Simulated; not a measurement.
All-electron atom: Rh6+ in [Kr] 4d3 (the NIST ground configuration).

All-electron calculation, scalar-relativistic Kohn-Sham, PBEsol, spin-unpolarised, spherical densities, point nucleus. Program: a radial shooting solver on a logarithmic mesh with Libxc functionals.

Energy parts (hartree):
total: -4772.60438
kinetic: 4943.03669
electron-nucleus: -11388.73203
Hartree: 1806.06042
exchange-correlation: -132.96945

Orbitals (lengths in bohr, moments of r in powers of bohr; r(max) is where P^2 peaks):
orbital  occ.  eigenvalue (hartree)   r(max)   <1/r>
1s          2             -849.6498  0.02118   47.03
2s          2             -126.1945   0.1198   10.65
2p          6             -113.4798  0.09578   10.32
3s          2             -25.37068   0.3515   3.712
3p          6             -21.19179   0.3446   3.536
3d         10             -14.51236   0.2909   3.312
4s          2              -6.30039   0.8710   1.447
4p          6              -5.06768   0.9252   1.320
4d          3              -3.23293    1.050   1.085
4f          0              -1.57318    1.508  0.6625
5s          0              -2.37473    1.962  0.6463
5p          0              -2.00422    2.170  0.5834
5d          0              -1.46061    2.659  0.4837

The highest occupied level is 4d at -87.972 eV. The density falls to 0.001 e/bohr^3 at r = 2.65 bohr.

Time and hardware: the calculation behind this took 0.16 s of wall time on one thread (processor not recorded).
